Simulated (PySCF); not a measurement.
Wall times of GIAO shielding runs at PBE0/pcSseg-1 with PySCF 2.14 (density fitting, gas phase, population analyses included), each on 1 thread of an Arm Neoverse N1, shared host:

| SMILES | atoms | basis functions | SCF cycles | wall time (s) |
| --- | --- | --- | --- | --- |
| [Si-]#[S+] | 2 | 48 | 11 | 2.6 |
| Clc1ccoc1 | 9 | 124 | 14 | 16 |
| O[SiH2]N([SiH2]O)[SiH2]O | 16 | 185 | 13 | 47 |
| CO[SiH2]C/C=C\C=C\F | 20 | 215 | 14 | 79 |
| C=C(F)[Si]1(C[SiH3])[SiH2]O[SiH2]1 | 20 | 236 | 15 | 100 |
| C=CC[Si@H](OC)N([SiH3])[SiH3] | 24 | 249 | 14 | 110 |

(1) How does the time grow with the number of basis functions N?

(2) Estimate size and time for `CO[SiH2]N([SiH3])[SiH2]C1CC1`, `C#C[C@@H](C)C[SiH](F)F`, `C=C[SiH]1C[SiH2]C[SiH2]C1`, `C=CC(=C)C[SiH2][SiH2][SiH3]`.

## Answers

(1) A log–log fit gives t ∝ N^2.3 over this range; fixed costs weigh on the small cases, and a shared host adds scatter.

(2) CO[SiH2]N([SiH3])[SiH2]C1CC1: 249 functions, 2.5 min measured (the fit gives 100 s); C#C[C@@H](C)C[SiH](F)F: 183 functions, 48 s measured (the fit gives 51 s); C=C[SiH]1C[SiH2]C[SiH2]C1: 227 functions, 88 s measured (the fit gives 83 s); C=CC(=C)C[SiH2][SiH2][SiH3]: 227 functions, 120 s measured (the fit gives 83 s).
